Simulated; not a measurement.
Values are calculated unless marked as measured or tabulated.
Isoelectronic series with 54 electrons, all held in the configuration [Xe], which need not be the ground one along the series. Code: a radial shooting solver on a logarithmic mesh with Libxc functionals. Model: Dirac Kohn-Sham, PBE, spin-unpolarised, spherical densities, point nucleus. Total energies (hartree) and orbital eigenvalues (eV):

[
 {"ion": "Xe", "E (hartree)": "-7450.27001", "5p3/2": "-7.8545", "5p1/2": "-9.0858"},
 {"ion": "Sm8+", "E (hartree)": "-10417.0233", "5p3/2": "-133.0686", "5p1/2": "-139.3296"},
 {"ion": "Yb16+", "E (hartree)": "-13969.3171", "5p3/2": "-340.6655", "5p1/2": "-357.2156"},
 {"ion": "Pt24+", "E (hartree)": "-18148.5726", "5p3/2": "-624.0316", "5p1/2": "-659.0479"},
 {"ion": "Rn32+", "E (hartree)": "-23013.0452", "5p3/2": "-982.1952", "5p1/2": "-1048.006"},
 {"ion": "Pu40+", "E (hartree)": "-28645.2478", "5p3/2": "-1415.503", "5p1/2": "-1530.438"},
 {"ion": "No48+", "E (hartree)": "-35167.1958", "5p3/2": "-1924.867", "5p1/2": "-2116.259"},
 {"ion": "Ds56+", "E (hartree)": "-42772.7928", "5p3/2": "-2511.466", "5p1/2": "-2820.979"},
 {"ion": "Og64+", "E (hartree)": "-51808.3204", "5p3/2": "-3176.439", "5p1/2": "-3670.914"}
]

Timing: 9 timed runs behind this needed 0.16 to 0.18 s of wall time each (median 0.17 s), on one thread (processor not recorded).
